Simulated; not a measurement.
# Ligand exchange: C2H4F2 + BH2I → CHF2I + BH2(CH3)

Species: C2H4F2 (1,1-difluoroethane) `CC(F)F`, singlet; BH2I `BI`, singlet; CHF2I (difluoroiodomethane) `FC(F)I`, singlet; BH2(CH3), singlet. The partners trade CH3 for I: C–CH3 and B–I bonds give way to C–I and B–CH3.

Shapes, held fixed at every level: PBE0-D4/def2-TZVP. Programs: an electronic-structure code. The zero-point and thermal change to 298 K, harmonic and unscaled (PBE0-D4/def2-TZVP), is -5.7 kJ/mol.

Question: Estimate ΔH(298 K) of this reaction.

Answer: The highest level, CCSD(T)/def2-TZVPP, gives ΔH(298 K) = +113.8 kJ/mol; the levels span +95.3 to +137.3. The column of differences is taken from that level and isn't an error. No measured value is set beside it here. For atoms past krypton def2 sets carry core potentials with scalar relativity. Outer-core shells of I are correlated, in sets that cover them unevenly.

```csv
level,kind,ΔH(298 K) (kJ/mol),less CCSD(T)/def2-TZVPP
HF/def2-SVP,Hartree–Fock,+137.3,+23.5
HF/def2-TZVPP,Hartree–Fock,+122.6,+8.8
PBE-D4/def2-TZVPP,GGA,+95.3,-18.5
BHLYP-D4/def2-TZVPP,global hybrid,+109.5,-4.3
B2PLYP/def2-TZVPP,double hybrid,+106.9,-6.9
CCSD/def2-SVP,coupled cluster or CI,+130.1,+16.3
CCSD/def2-TZVPP,coupled cluster or CI,+115.4,+1.6
CCSD(T)/def2-TZVPP,coupled cluster or CI,+113.8,0.0
```

Time and hardware: 24 timed runs behind this (inputs of 4 to 8 atoms) took 0.45 to 87 s of wall time each (median 2.6 s), on 2 to 4 threads of Arm Neoverse V1 (where recorded). For example: PBE-D4/def2-TZVPP single point (4 runs), 0.6 to 2.3 s each; PBE0-D4/def2-TZVP vibrational analysis (4 runs), 7.5 to 87 s each. Each time covers all that its run computed. Some hosts were shared, and the program was a development build.
